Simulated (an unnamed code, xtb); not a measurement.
C2H9BGaN: which of two structures lies lower

Structure X is a singlet given by its coordinates and structure Y is `B[CH2][Ga]([CH3])[NH2]`, a singlet. Both are isolated molecules in the gas phase, relaxed with B3LYP/def2-SVP; the shapes shown needn't be the lowest conformers.

X (Å):

| atom | x (Å) | y (Å) | z (Å) |
| --- | --- | --- | --- |
| C | -1.4019 | -1.7478 | 1.3935 |
| C | 0.2312 | -0.2796 | -1.5021 |
| B | -0.7085 | -2.8561 | 0.6992 |
| Ga | -1.3263 | -0.4686 | -0.3009 |
| N | -0.7441 | -0.4702 | 1.7482 |
| H | -1.3423 | -3.8288 | 0.3640 |
| H | 0.4774 | -2.7947 | 0.4517 |
| H | -2.4372 | -1.7866 | 1.7443 |
| H | -1.2224 | 0.0715 | 2.4651 |
| H | 0.2418 | -0.5734 | 1.9878 |
| H | -2.6867 | 0.3103 | -0.3574 |
| H | 1.1525 | -0.6521 | -1.0319 |
| H | 0.3676 | 0.7776 | -1.7792 |
| H | 0.0648 | -0.8550 | -2.4263 |

Close contacts (Å): C1–B3 1.48, C1–Ga4 2.12, C1–N5 1.48, C2–Ga4 1.98, B3–Ga4 2.66, Ga4–N5 2.13, C1–H8 1.09, C2–H12 1.10, C2–H13 1.10, C2–H14 1.10, B3–H6 1.21, B3–H7 1.21, Ga4–H11 1.57, N5–H9 1.02, N5–H10 1.02.

Y (Å):

```yaml
atoms:
  - { symbol: C, position_ang: [-1.8738, -1.8238, 1.1108] }
  - { symbol: C, position_ang: [1.3833, -0.4776, 1.0156] }
  - { symbol: B, position_ang: [-2.9234, -0.9278, 0.4755] }
  - { symbol: Ga, position_ang: [-0.2226, -1.1851, 0.1081] }
  - { symbol: N, position_ang: [-0.2601, -1.3498, -1.7072] }
  - { symbol: H, position_ang: [-3.1559, 0.1749, 0.9229] }
  - { symbol: H, position_ang: [-3.4946, -1.2578, -0.5409] }
  - { symbol: H, position_ang: [-1.9062, -2.8968, 0.8623] }
  - { symbol: H, position_ang: [-1.6169, -1.6531, 2.1662] }
  - { symbol: H, position_ang: [1.1306, 0.4518, 1.5514] }
  - { symbol: H, position_ang: [1.7557, -1.1986, 1.7606] }
  - { symbol: H, position_ang: [2.1915, -0.2606, 0.3009] }
  - { symbol: H, position_ang: [-1.0683, -1.6690, -2.2316] }
  - { symbol: H, position_ang: [0.5168, -1.1280, -2.3214] }
```

Runs give these differences E(Y) − E(X): GFN2-xTB −15.4 kcal/mol; HF/STO-3G −18.5 kcal/mol (at GFN2-xTB geometries); r2SCAN-D4/def2-SVP −21.2 kcal/mol (at GFN2-xTB geometries).

Task: Estimate E(Y) − E(X) at the level CCSD(T)/def2-SVP + ΔMP2/def2-TZVPP.

Result: Calculated at CCSD(T)/def2-SVP + ΔMP2/def2-TZVPP: E(Y) − E(X) = −21.1 kcal/mol, so structure Y lies lower.

The same difference at several levels:

```csv
level,geometry,E(Y) − E(X) (kcal/mol),departure from the last row (kcal/mol),"job, with rough time for the two"
GFN2-xTB,GFN2-xTB,−15.4,+5.7,optimisation
HF/STO-3G,GFN2-xTB,−18.5,+2.6,"single point, 1.1 s"
r2SCAN-D4/def2-SVP,GFN2-xTB,−21.2,−0.1,"single point, 5.2 s"
B3LYP/def2-SVP,B3LYP/def2-SVP,−19.1,+2.0,"optimisation, 2.7 min"
HF/def2-SVP,B3LYP/def2-SVP,−24.8,−3.7,part of the CCSD(T) run
MP2/def2-SVP,B3LYP/def2-SVP,−19.8,+1.3,part of the CCSD(T) run
CCSD(T)/def2-SVP,B3LYP/def2-SVP,−18.6,+2.5,single point
CCSD(T)/def2-SVP + ΔMP2/def2-TZVPP,B3LYP/def2-SVP,−21.1,,"single point, 74 s"
```

None of the levels shown reverses the order. The largest departure from CCSD(T)/def2-SVP + ΔMP2/def2-TZVPP is that of GFN2-xTB, 5.7 kcal/mol. The last row adds to CCSD(T) the change of the MP2 difference between the two basis sets, here −2.5 kcal/mol.

With thermal terms from frequencies at re-optimised GFN2-xTB minima (ideal gas, soft modes damped towards free rotors, one conformer each, 298.15 K, 1 atm): on the last row, ΔE + ΔZPE = −20.9, ΔH = −20.1, ΔG = −22.1 kcal/mol.

The correlated steps freeze 13 core orbitals; the filled d shell of Ga is correlated, in a basis made for valence electrons. Run with the unnamed code, xtb 6.7.1; the last row on 2 threads of Intel(R) Xeon(R) Platinum 8259CL CPU @ 2.50GHz (Skylake/Cascade Lake) on a shared host.
